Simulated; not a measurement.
Reactions of ClH₂NSi, SMILES `N[Si]Cl`.

Calculated with an electronic-structure code (gas phase, PBE0-D4/def2-TZVP geometries, no zero-point term in ΔE). CCSD(T)/CBS adds triple-zeta CCSD(T) − MP2 to the extrapolated MP2 energy (def2 sets, frozen cores). Small cases extrapolate CCSD(T) itself. DFT in def2-TZVPP. Elements past krypton have def2 core potentials. For Sn outer-core shells are correlated without core-valence functions, which leaves a few kJ/mol of doubt a bond. Scalar relativity is left out up to krypton. One conformer a species, not always the lowest.

```tsv
reaction	MP2/CBS(def2) (eV)	PBE0-D4 (eV)	ωB97X-V (eV)
`N[Si]Cl` + CH₃OH → `CO[Si]Cl` + NH₃	-0.41	-0.37	-0.39
`N[Si]Cl` + H–F → `N[Si]F` + HCl	-0.29	-0.29	-0.41
`N[Si]Cl` + `BOCF` → `F[Si]Cl` + `BOCN`	-0.79	-0.71	-0.73
`N[Si]Cl` + `O[Si]S` → `N[Si]S` + `O[Si]Cl`	-0.17	-0.16	-0.16
`N[Si]Cl` + `C[S][Sn][O][SiH3]` → `CS[Si]N` + `[SiH3][O][Sn][Cl]`	-0.08	-0.08	-0.11
`N[Si]Cl` + H–F → `F[Si]Cl` + NH₃	-0.54	-0.55	-0.63
`N[Si]Cl` + `O[CH2][Zn][F]` → `O[Si]Cl` + `N[CH2][Zn][F]`	-0.60	-0.51	-0.54
`N[Si]Cl` + `[SiH3]N([SiH3])[Si]Cl` → `N[Si]N([SiH3])[SiH3]` + `Cl[Si]Cl`	0.31	0.27	0.29
```

Problem. Give the CCSD(T)/CBS values in the same order. (Best estimate.)

Solution. Computed: -0.40, -0.34, -0.77, -0.16, -0.07, -0.58, -0.56, 0.29 eV.

Largest T1 diagnostic: 0.016, for `C[S][Sn][O][SiH3]`.

Extrapolated directly: `N[Si]Cl` + H–F → `N[Si]F` + HCl; `N[Si]Cl` + `O[Si]S` → `N[Si]S` + `O[Si]Cl`; `N[Si]Cl` + H–F → `F[Si]Cl` + NH₃.

Wall-clock times of runs on species here (2 to 13 atoms): PBE0-D4/def2-TZVPP single point (21 runs), 0.15 to 8 s each on 2 to 4 threads, plus one NVIDIA H100 GPU for one of the runs; PBE0-D4/def2-TZVP vibrational analysis (19 runs), 1.2 s to 4.2 min each on 2 to 4 threads. They ran on various AMD EPYC and Arm Neoverse processors (where recorded). Some hosts and some GPUs were shared, so the times are rough. The program was a development build.
